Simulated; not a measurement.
Geometry (Å), basis cc-pVQZ:
```xyz
3

As    -0.01947    -0.02931     0.05119
H     -0.57984     1.11526    -0.82570
H      1.22225    -0.14817    -0.86368
```

Output of a run of the program:

```
WARN dft: RAYON_NUM_THREADS=1 ignored (pool sized by the plan → 1); use --threads N
Functional definition: PBE
integrals: 0.10 GiB planned
770 factors; integrals over basis functions are off by at most 7.8e-4 eV
mean field: 0.50 GiB planned
mean field evaluation 1: about -60865.1990 eV, gradient 2.8e1 eV
mean field evaluation 2: about -60865.1937 eV, gradient 2.8e1 eV
mean field evaluation 4: about -60865.8481 eV, gradient 3.2e0 eV
mean field evaluation 8: about -60865.8870 eV, gradient 2.7e-2 eV
mean field evaluation 16: about -60865.8870 eV, gradient 7.9e-7 eV
mean field -60865.88700577 eV, -2236.7800910820 hartree, gradient 6.8e-7 eV, S^2 0.000000; 0 other end points of the search recorded, 0 dependent functions left out
14 core orbitals not correlated
reference -60827.54774563 eV, -2235.3711492591 hartree; 4, 4 occupied and 110, 110 virtual orbitals, 770 factors
Total energy: -60836.43286064 eV, -2235.6976712133 hartree
```

Q: Write an input that produces this run.

A: Several could match; the one computed here: 
Input:
```yaml
crystal:
  periodic: [false, false, false]
  atoms:
    - {symbol: As, position_ang: [-0.01946706, -0.02930590, 0.05119338]}
    - {symbol: H, position_ang: [-0.57983965, 1.11526124, -0.82569952]}
    - {symbol: H, position_ang: [1.22225249, -0.14816670, -0.86368213]}
basis:
  gaussian:
    orbitals: cc-pVQZ
hamiltonian:
  xc: pbe
total_charge: -1
magnetization: {spin_polarized: false}
correlation: {method: rpa, electrons: outside_noble_gas}
```
